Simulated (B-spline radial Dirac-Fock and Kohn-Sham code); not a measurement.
**Auger parameter of meitnerium: the M5 level and its strongest M5-NN line**

Calculated with a radial atomic solver, using relaxed Dirac-Fock hole states (ΔSCF) with Breit and QED corrections and a finite nucleus. The modified Auger parameter α′ is the binding energy plus the kinetic energy of the Auger electron; it does not depend on the energy zero. For free ions it tends to fall with charge, since less charge screens the final holes.

```
species          configuration  binding 3d5/2 (eV)  Auger line  kinetic (eV)  α′ (eV)
     Mt      [Rn] 5f14 6d7 7s2              5733.4    N6N7 J=6        3890.4   9623.7
     Mt  [Rn] 5f14 6d7 7s1 7p1              5735.5    N6N7 J=6        3888.4   9623.9
   Mt⁴⁺          [Rn] 5f14 6d5              5780.4    N6N7 J=6        3838.8   9619.2
   Mt⁷⁺          [Rn] 5f14 6d2              5829.3    N6N7 J=6        3787.6   9616.9
```

Of two of the runs behind this, the shorter took 1.8 min of wall time and the longer 3.9 min, on one thread of AMD EPYC 7571 or Arm Neoverse N1. The hosts were shared with other jobs, which can slow a run.
